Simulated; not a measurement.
Species: Cf8+. Configuration: [Rn] 5f4 (the NIST ground configuration).

Calculated with a radial shooting solver on a logarithmic mesh with Libxc functionals: Dirac Kohn-Sham, exchange-only PBE, spin-unpolarised, spherical densities, finite nucleus; open shells fill j = l - 1/2 first; Fermi nuclear charge, rms radius 5.84 fm (estimated from 0.836 A^(1/3) + 0.57 fm).

Energy parts (eV):
| part | energy |
|---|---|
| total | -899453.85 |
| kinetic | 1142075.91 |
| electron-nucleus | -2347783.38 |
| Hartree | 320623.75 |
| exchange | -14370.14 |

Orbitals (lengths in bohr, moments of r in powers of bohr):
1s1/2: occ. 2; eigenvalue (eV) -135237.0; <r^2> 0.0002182
2s1/2: occ. 2; eigenvalue (eV) -25989.76; <r^2> 0.003177
2p1/2: occ. 2; eigenvalue (eV) -25156.24; <r^2> 0.002152
2p3/2: occ. 4; eigenvalue (eV) -19890.83; <r^2> 0.003310
3s1/2: occ. 2; eigenvalue (eV) -6789.510; <r^2> 0.02061
3p1/2: occ. 2; eigenvalue (eV) -6400.861; <r^2> 0.01836
3p3/2: occ. 4; eigenvalue (eV) -5167.670; <r^2> 0.02440
3d3/2: occ. 4; eigenvalue (eV) -4552.424; <r^2> 0.01816
3d5/2: occ. 6; eigenvalue (eV) -4311.857; <r^2> 0.01974
4s1/2: occ. 2; eigenvalue (eV) -1887.642; <r^2> 0.09425
4p1/2: occ. 2; eigenvalue (eV) -1707.465; <r^2> 0.09312
4p3/2: occ. 4; eigenvalue (eV) -1375.499; <r^2> 0.1192
4d3/2: occ. 4; eigenvalue (eV) -1089.587; <r^2> 0.1166
4d5/2: occ. 6; eigenvalue (eV) -1029.981; <r^2> 0.1245
4f5/2: occ. 6; eigenvalue (eV) -653.5600; <r^2> 0.1139
4f7/2: occ. 8; eigenvalue (eV) -637.2009; <r^2> 0.1176
5s1/2: occ. 2; eigenvalue (eV) -528.9131; <r^2> 0.3862
5p1/2: occ. 2; eigenvalue (eV) -455.0044; <r^2> 0.4117
5p3/2: occ. 4; eigenvalue (eV) -369.2751; <r^2> 0.5226
5d3/2: occ. 4; eigenvalue (eV) -259.7426; <r^2> 0.6236
5d5/2: occ. 6; eigenvalue (eV) -246.5854; <r^2> 0.6657
5f5/2: occ. 4; eigenvalue (eV) -123.3786; <r^2> 1.063
5f7/2: occ. 0; eigenvalue (eV) -121.0760; <r^2> 1.098
6s1/2: occ. 2; eigenvalue (eV) -167.5034; <r^2> 1.605
6p1/2: occ. 2; eigenvalue (eV) -142.2863; <r^2> 1.850
6p3/2: occ. 4; eigenvalue (eV) -123.0791; <r^2> 2.336

The highest occupied level is 6p3/2 at -123.08 eV. The density falls to 0.001 e/bohr^3 at r = 2.85 bohr. The electron density at the nucleus is 1.028e+07 e/bohr^3. Summed over all electrons, <r^2> = 34.76 bohr^2, which gives a Langevin (diamagnetic) susceptibility term of -27.5 x 10^-6 cm^3/mol.

Run time: the run behind this took 0.19 s on one thread (processor not recorded).
